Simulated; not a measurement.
Reactions of `BOCC`.

Program: an electronic-structure code. Geometries: PBE0-D4/def2-TZVP. ΔE: electronic, gas phase. CCSD(T)/CBS adds triple-zeta CCSD(T) − MP2 to the extrapolated MP2 energy (def2 sets, frozen cores). This one scheme is used for every species. Functionals use def2-TZVPP. B3LYP here is the variant with VWN-RPA as its local correlation; programs differ in this. For Ge, Se outer-core shells are correlated without core-valence functions, which leaves a few kJ/mol of doubt a bond. Scalar relativity is left out up to krypton. One conformer a species, not always the lowest.

| reaction | B3LYP-D4 (eV) |
| --- | --- |
| `BOCC` + SiH₄ → `BOC[SiH3]` + CH₄ | -0.18 |
| `BOCC` + `C[C](=S)[GeH3]` → `CBOCC` + `S=[CH][GeH3]` | -0.27 |
| `BOCC` + `CC[SeH]` → `B[Se]CC` + `CCO` | 0.60 |
| `BOCC` + `CO[SiH2]N` → `BN[SiH2]OC` + `CCO` | 0.21 |
| `BOCC` + `S[CH]1[O][Al]1[Cl]` → `CCOBS` + `[Cl][Al]1[CH2][O]1` | -1.03 |
| `BOCC` + `C[SiH2]BO` → `BC[SiH2]BO` + `CCO` | 1.41 |
| `BOCC` + `C#C[SiH2]O` → `BO[SiH2]C#C` + `CCO` | 0.17 |
| `BOCC` + NH₃ → `BOCN` + CH₄ | 0.01 |
| `BOCC` + `N#CB(N)O` → `BB(N)O` + `CCOC#N` | 3.15 |

(1) Give the CCSD(T)/CBS values in the same order. (Best estimate.)

Largest T1 diagnostic: 0.015, for `S[CH]1[O][Al]1[Cl]`.

Answers

(1) The calculation gave: -0.16, -0.28, 0.51, 0.19, -1.04, 1.34, 0.16, 0.08, 3.22 eV.

Wall times of runs on species here (4 to 14 atoms): PBE0-D4/def2-TZVPP single point (24 runs), 0.25 to 6 s each; PBE0-D4/def2-TZVP vibrational analysis (18 runs), 1.7 s to 5 min each. They ran on 2 to 4 threads of various AMD EPYC, Arm Neoverse and Intel Xeon processors (where recorded). Some hosts were shared with other jobs. The program was a development build.
